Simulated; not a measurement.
The numbers below are computed, except where a source is named.
Mn IV, 22 electrons, occupied as [Ar] 3d3 4s1 (not the ground configuration). Level of theory: non-relativistic Kohn-Sham, BLYP, spin-polarised, spherical densities, point nucleus; open shells are filled with parallel spins first (a radial shooting solver on a logarithmic mesh with Libxc functionals).

Unscreened Slater integrals over Kohn-Sham orbitals (cm^-1). They are taken over the spin-up orbitals.

integral,value
"F0(4s,4s)",87755
"F0(4s,3d)",109280
"G2(4s,3d)",12639
"F0(4s,3p)",110850
"G1(4s,3p)",8745.2
"F0(4s,3s)",111330
"G0(4s,3s)",6367.1
"F0(3d,3d)",206000
"F2(3d,3d)",97910
"F4(3d,3d)",61448
"F0(3d,3p)",214970
"F2(3d,3p)",103520
"G1(3d,3p)",127490
"G3(3d,3p)",78198
"F0(3d,3s)",218780
"G2(3d,3s)",97544
"F0(3p,3p)",226400
"F2(3p,3p)",113870
"F0(3p,3s)",230440
"G1(3p,3s)",153080
"F0(3s,3s)",234850

Derived for the open shells (J is the average intra-shell exchange parameter used in DFT+U). 3d: Racah B = F2/49 - 5 F4/441 = 1301 cm^-1, C = 35 F4/441 = 4877 cm^-1, C/B = 3.75, F4/F2 = 0.628, J = (F2 + F4)/14 = 11380 cm^-1.

The calculation behind this took 0.11 s on one thread of Arm Neoverse V2. The host was shared with other jobs, which can slow a run.
